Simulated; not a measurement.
Program: an electronic-structure code.

The input (input.yaml):

```yaml
accuracy: low
crystal:
  lattice:
    - [7.572337, 0.0, 0.0]
    - [0.0, 7.572337, 0.0]
    - [0.0, 0.0, 7.572337]
  atoms:
    - { symbol: O, position: [0.0505864, 0.67349168, 0.19056999] }
    - { symbol: H, position: [-0.07365114, 0.69601024, 0.21253409] }
    - { symbol: H, position: [0.0686138, 0.56823144, 0.12772881] }
    - { symbol: O, position: [0.62151237, 0.11353774, 0.83213671] }
    - { symbol: H, position: [0.61339743, 0.21741493, 0.76459661] }
    - { symbol: H, position: [0.54023995, 0.03452774, 0.77986] }
    - { symbol: O, position: [0.61494091, 0.56042175, 0.96538356] }
    - { symbol: H, position: [0.5248835, 0.57814464, 0.87853311] }
    - { symbol: H, position: [0.57266104, 0.45406397, 1.03166162] }
    - { symbol: O, position: [0.70038203, 0.72615931, 0.30903691] }
    - { symbol: H, position: [0.63520551, 0.71326974, 0.19640959] }
    - { symbol: H, position: [0.60323802, 0.7033451, 0.3973671] }
    - { symbol: O, position: [0.11786282, 0.35770975, 1.01285661] }
    - { symbol: H, position: [0.08755512, 0.43430997, 0.9216671] }
    - { symbol: H, position: [0.09310784, 0.22874458, 0.97464355] }
    - { symbol: O, position: [0.32739351, 0.92904807, 0.71824377] }
    - { symbol: H, position: [0.24368973, 0.98877507, 0.78586457] }
    - { symbol: H, position: [0.27931482, 0.93787471, 0.59957644] }
    - { symbol: O, position: [0.40642577, 0.54945927, 0.53313265] }
    - { symbol: H, position: [0.31309386, 0.62873172, 0.49498555] }
    - { symbol: H, position: [0.42564081, 0.4717577, 0.42350179] }
    - { symbol: O, position: [0.95563183, 0.53635608, 0.79057081] }
    - { symbol: H, position: [0.83045106, 0.56698287, 0.81884935] }
    - { symbol: H, position: [0.97524381, 0.62052276, 0.70604782] }
    - { symbol: O, position: [0.45490914, 0.31162765, 0.1647235] }
    - { symbol: H, position: [0.33755905, 0.3433362, 0.12186078] }
    - { symbol: H, position: [0.46692171, 0.18659615, 0.16925779] }
    - { symbol: O, position: [1.00105008, 0.03561437, 0.92963884] }
    - { symbol: H, position: [0.88166748, 0.03361386, 0.87692943] }
    - { symbol: H, position: [1.00986424, -0.08075633, 0.98399938] }
    - { symbol: F, position: [0.24093706, 0.94536478, 0.24891663] }
    - { symbol: H, position: [0.17828404, 0.84483283, 0.1993194] }
basis:
  ecutwfc: 420.0
kpoints:
  mp_grid: { grid: [1, 1, 1] }
hamiltonian:
  xc: pbe
scf:
  occupations: { method: fermi_dirac, width: 0.02 }
  lower_state_search: "off"
  max_iter: 73
md:
  timestep: 0.5
  n_steps: 25
  ensemble: nvt_langevin
  initial_velocities: maxwell_boltzmann
  seed: 75622
  friction: 0.01
  masses: [{ species: H, mass: 2.014 }]
```

Command:

```bash
$ dft run input.yaml --threads 1 --pin off --max-ram 3072MiB --backend cpu --events-out ev --progress --plain --runs-dir out
```

What happens when this is run?

The program refused the input.

```
Error: invalid value for `md.temperature`: is required — the nvt_* ensembles, npt_langevin and the maxwell_boltzmann velocity draw need a target temperature in K
```

The PBE dynamics run behind this (32 atoms in its input) lasted 0.02 s of wall time on one thread of AMD EPYC 9R45 (Zen 5). The host was shared with other jobs. The program was a development build.
